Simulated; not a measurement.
**cubic cage (HSiO1.5)7(2,2,2-trifluoroethylSiO1.5) (charge 0, multiplicity 1)**

Computed with PBE0-D3(BJ)/def2-SVP // PBE-D3(BJ)/def2-SVP.

```
Property              Result
-------------  -------------
HOMO                -9.01 eV
dipole moment         1.94 D
LUMO                 0.40 eV
HOMO–LUMO gap        9.41 eV
total energy   -3597.0941 Ha
```

Bonded distances (Å): Si1–O9 1.663, Si1–O10 1.655, Si1–O11 1.656, Si1–C28 1.871, Si2–O9 1.664, Si2–O12 1.659, Si2–O13 1.659, Si2–H21 1.480, Si3–O12 1.661, Si3–O14 1.661, Si3–O15 1.660, Si3–H22 1.480, Si4–O10 1.660, Si4–O14 1.662, Si4–O16 1.660, Si4–H23 1.479, Si5–O11 1.660, Si5–O17 1.662, Si5–O18 1.659, Si5–H24 1.479, Si6–O13 1.661, Si6–O17 1.661, Si6–O19 1.660, Si6–H25 1.480, Si7–O15 1.661, Si7–O19 1.661, Si7–O20 1.660, Si7–H26 1.480, Si8–O16 1.661, Si8–O18 1.661, Si8–O20 1.661, Si8–H27 1.479, C28–C29 1.513, C28–H33 1.108, C28–H34 1.108, C29–F30 1.356, C29–F31 1.356, C29–F32 1.355. Bond angles (°): O9–Si1–O10 109.9, O9–Si1–O11 109.8, O9–Si1–C28 106.9, O10–Si1–O11 110.4, O10–Si1–C28 109.9, O11–Si1–C28 109.9, O9–Si2–O12 109.8, O9–Si2–O13 109.8, O9–Si2–H21 108.6, O12–Si2–O13 110.0, O12–Si2–H21 109.3, O13–Si2–H21 109.3, O12–Si3–O14 109.9, O12–Si3–O15 109.7, O12–Si3–H22 109.1, O14–Si3–O15 109.8, O14–Si3–H22 109.1, O15–Si3–H22 109.2, O10–Si4–O14 109.3, O10–Si4–O16 109.8, O10–Si4–H23 109.4, O14–Si4–O16 109.9, O14–Si4–H23 109.2, O16–Si4–H23 109.3, O11–Si5–O17 109.3, O11–Si5–O18 109.8, O11–Si5–H24 109.4, O17–Si5–O18 109.9, O17–Si5–H24 109.2, O18–Si5–H24 109.3, O13–Si6–O17 109.9, O13–Si6–O19 109.7, O13–Si6–H25 109.1, O17–Si6–O19 109.8, O17–Si6–H25 109.1, O19–Si6–H25 109.2, O15–Si7–O19 109.7, O15–Si7–O20 109.9, O15–Si7–H26 109.1, O19–Si7–O20 109.9, O19–Si7–H26 109.1, O20–Si7–H26 109.2, O16–Si8–O18 109.8, O16–Si8–O20 109.8, O16–Si8–H27 109.1, O18–Si8–O20 109.8, O18–Si8–H27 109.2, O20–Si8–H27 109.2, Si1–O9–Si2 142.8, Si1–O10–Si4 150.2, Si1–O11–Si5 149.8, Si2–O12–Si3 149.8, Si2–O13–Si6 149.8, Si3–O14–Si4 145.9, Si3–O15–Si7 147.4, Si4–O16–Si8 147.4, Si5–O17–Si6 145.9, Si5–O18–Si8 147.7, Si6–O19–Si7 147.4, Si7–O20–Si8 148.4, Si1–C28–C29 116.2, Si1–C28–H33 108.3, Si1–C28–H34 108.1, C29–C28–H33 108.3, C29–C28–H34 108.3, H33–C28–H34 107.2, C28–C29–F30 111.7, C28–C29–F31 111.5, C28–C29–F32 111.8, F30–C29–F31 107.1, F30–C29–F32 107.3, F31–C29–F32 107.1.
Charge 0, spin multiplicity 1.
